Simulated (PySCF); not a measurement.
Order these species by their calculated properties.

Species are written as SMILES; each is one conformer at its optimised geometry, gas phase, non-relativistic unless stated. Electronic properties by PySCF.

The conformers computed, where there is a choice (atom-mapped SMILES and torsion angles):
- `[CH3:1][SiH2:2][c:3]1[cH:4][cH:5][c:6]([C:7]([CH3:8])=[S:9])[o:10]1`: C1–Si2–C3–C4 126°, C5–C6–C7–C8 179°
- `[CH2:1]=[C:2](/[CH:3]=[N:4]/[SiH2:5][PH2:6])[CH2:7][SiH3:8]`: C1–C2–C3–N4 179°, C3–N4–Si5–P6 107°, C1–C2–C7–Si8 -100°, H–P6–Si5–N4 73°, H–P6–Si5–N4 166°
- `[NH2:1][CH2:2][CH2:3][SiH2:4][C:5]#[C:6][SiH2:7][PH2:8]`: N1–C2–C3–Si4 179°, C2–C3–Si4–C5 -178°, H–N1–C2–C3 -59°, H–N1–C2–C3 59°, H–P8–Si7–C6 -44°, H–P8–Si7–C6 49°
- `[CH3:1][C:2]#[C:3][Si@H:4]([PH2:5])[CH2:6][NH:7][SiH3:8]`: C3–Si4–C6–N7 -178°, Si4–C6–N7–Si8 150°, H–P5–Si4–C3 46°, H–P5–Si4–C3 -47°
- `[CH2:1]=[CH:2]/[CH:3]=[CH:4]/[N:5]([SiH3:6])[SiH2:7][PH2:8]`: C1–C2–C3–C4 179°, C3–C4–N5–Si6 -165°, C4–N5–Si7–P8 44°, H–P8–Si7–N5 37°, H–P8–Si7–N5 130°
- `[CH2:1]=[C:2]([CH2:3][O:4][CH3:5])[C@@:6]([F:7])([Cl:8])[CH2:9][CH3:10]`: C1–C2–C3–O4 102°, C2–C3–O4–C5 -178°, C1–C2–C6–F7 -1°, C2–C6–C9–C10 176°
- `[F:1][C@H:2]([SiH2:3][CH2:4][Cl:5])[SiH2:6][C:7]([Cl:8])([Cl:9])[Cl:10]`: F1–C2–Si3–C4 172°, C2–Si3–C4–Cl5 -175°, F1–C2–Si6–C7 -148°, C2–Si6–C7–Cl8 -67°
- `[H]/[N:1]=[CH:2]\[SiH2:3][N:4]([SiH3:5])[SiH3:6]`: N1–C2–Si3–N4 -3°, C2–Si3–N4–Si5 -66°
- `[CH2:1]=[CH:2][Si@@H:3]([F:4])[C:5]([CH3:6])([CH3:7])[CH2:8][SH:9]`: C1–C2–Si3–F4 -13°, C2–Si3–C5–C6 59°, Si3–C5–C8–S9 179°, H–S9–C8–C5 75°
- `[CH3:1][C:2](=[O:3])[C:4]1=[CH:5][C@@:6]2([SiH3:7])[CH:8]=[CH:9][C@@H:10]12`: C1–C2–C4–C5 -174°
- `[CH:1]#[C:2][SiH2:3]/[C:4](=[CH:5]/[S:6][CH3:7])[C:8]([CH3:9])=[O:10]`: C2–Si3–C4–C5 0°, C4–C5–S6–C7 180°, Si3–C4–C8–C9 -179°
- `[CH3:1]/[CH:2]=[C:3]/[CH2:4][O:5][SiH3:6]`: C2–C3–C4–O5 0°, C3–C4–O5–Si6 180°

The conformers of `CC(C)[C@@H]1C=C[SiH2][SiH2]1` and `P[Si@@H]1[SiH2]CCN[SiH2]1` aren't listed.

**Question.** Rank by HOMO energy, highest first (PBE0/pcSseg-1 at GFN2-xTB geometries).
A. `C([SiH2]P)#C[SiH2]CCN`
B. `C=C/C=C/N([SiH3])[SiH2]P`
C. `CC#C[Si@H](P)CN[SiH3]`
D. `[SiH2](/N=C/C(C[SiH3])=C)P`
E. `C[SiH2]c1ccc(C(C)=S)o1`
F. `F[C@H]([SiH2]CCl)[SiH2]C(Cl)(Cl)Cl`
G. `C=C(COC)[C@@](F)(Cl)CC`
H. `CC(C)[C@@H]1C=C[SiH2][SiH2]1`

**Answer.** B (-5.86 eV), E (-6.26 eV), C (-6.55 eV), A (-6.79 eV), D (-7.09 eV), H (-7.50 eV), G (-7.63 eV), F (-8.17 eV).

**Question.** By how much do the two ends of that ranking differ?

**Answer.** By 2.31 eV, between `C=C/C=C/N([SiH3])[SiH2]P` and `F[C@H]([SiH2]CCl)[SiH2]C(Cl)(Cl)Cl`.

**Question.** Rank by HOMO–LUMO gap, highest first (PBE0/pcSseg-1 at GFN2-xTB geometries).
A. `P[Si@@H]1[SiH2]CCN[SiH2]1`
B. `F[C@H]([SiH2]CCl)[SiH2]C(Cl)(Cl)Cl`
C. `CC#C[Si@H](P)CN[SiH3]`
D. `[H]/N=C\[SiH2]N([SiH3])[SiH3]`

**Answer.** B (6.87 eV), C (6.51 eV), D (6.22 eV), A (5.84 eV).

**Question.** Rank by dipole moment, lowest first (PBE0/pcSseg-1 at GFN2-xTB geometries).
A. `CC(=O)C1=C[C@@]2([SiH3])C=C[C@@H]12`
B. `[H]/N=C\[SiH2]N([SiH3])[SiH3]`
C. `C=C[Si@@H](F)C(C)(C)CS`
D. `C=C/C=C/N([SiH3])[SiH2]P`

**Answer.** C (1.39 D), B (1.99 D), D (2.24 D), A (3.15 D).

**Question.** Rank by smallest rotational constant, lowest first (GFN2-xTB).
A. `C=C(/C=N/[SiH2]P)C[SiH3]`
B. `CC(=O)/C(=C\SC)[SiH2]C#C`
C. `CC(=O)C1=C[C@@]2([SiH3])C=C[C@@H]12`
D. `NCC[SiH2]C#C[SiH2]P`
E. `[H]/N=C\[SiH2]N([SiH3])[SiH3]`
F. `C/C=[C]/CO[SiH3]` [radical]

**Answer.** D (0.265 GHz), B (0.448 GHz), A (0.515 GHz), C (0.645 GHz), F (0.943 GHz), E (1.051 GHz).

**Question.** By how much do the two ends of that ranking differ?

**Answer.** By 0.786 GHz, between `[H]/N=C\[SiH2]N([SiH3])[SiH3]` and `NCC[SiH2]C#C[SiH2]P`.

Time and hardware: 14 timed runs behind this (inputs of 15 to 22 atoms) needed 46 s to 3.2 min of wall time each (median 68 s), on one thread of various Arm Neoverse and Intel Xeon processors. The hosts were shared, so the times are rough.
